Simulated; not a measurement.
The numbers below are computed, except where a source is named.
All-electron atom: No in [Rn] 5f13 6d1 7p2 (not the ground configuration). Code: a radial shooting solver on a logarithmic mesh with Libxc functionals. Model: scalar-relativistic Kohn-Sham, PBEsol, spin-polarised, spherical densities, point nucleus; open shells are filled with parallel spins first (spin-orbit coupling, left out, can overturn this in heavy ions).

Unscreened Slater integrals over Kohn-Sham orbitals (hartree). They are taken over the spin-up orbitals.

integral,value
"F0(7p,7p)",0.18532
"F2(7p,7p)",0.10150
"F0(7p,6d)",0.21922
"F2(7p,6d)",0.085769
"G1(7p,6d)",0.068258
"G3(7p,6d)",0.046775
"F0(7p,5f)",0.24016
"F2(7p,5f)",0.029663
"G2(7p,5f)",0.0071929
"G4(7p,5f)",0.0063264
"F0(7p,6p)",0.23509
"F2(7p,6p)",0.046491
"G0(7p,6p)",0.0075847
"G2(7p,6p)",0.010269
"F0(6d,6d)",0.32188
"F2(6d,6d)",0.16100
"F4(6d,6d)",0.10379
"F0(6d,5f)",0.42007
"F2(6d,5f)",0.11091
"F4(6d,5f)",0.054191
"G1(6d,5f)",0.054225
"G3(6d,5f)",0.040776
"G5(6d,5f)",0.030714
"F0(6d,6p)",0.39961
"F2(6d,6p)",0.16921
"G1(6d,6p)",0.17440
"G3(6d,6p)",0.10776
"F0(5f,5f)",0.89829
"F2(5f,5f)",0.44363
"F4(5f,5f)",0.28957
"F6(5f,5f)",0.21269
"F0(5f,6p)",0.67900
"F2(5f,6p)",0.28728
"G2(5f,6p)",0.17722
"G4(5f,6p)",0.13171
"F0(6p,6p)",0.59048
"F2(6p,6p)",0.32185

Derived for the open shells (J is the average intra-shell exchange parameter used in DFT+U). 5f: F4/F2 = 0.653, F6/F2 = 0.479, J = (286 F2 + 195 F4 + 250 F6)/6435 = 0.03675 hartree. 6d: Racah B = F2/49 - 5 F4/441 = 0.002109 hartree, C = 35 F4/441 = 0.008237 hartree, C/B = 3.91, F4/F2 = 0.645, J = (F2 + F4)/14 = 0.01891 hartree. 7p: J = F2/5 = 0.02030 hartree.

The calculation behind this needed 0.54 s of wall time on one thread (processor not recorded).
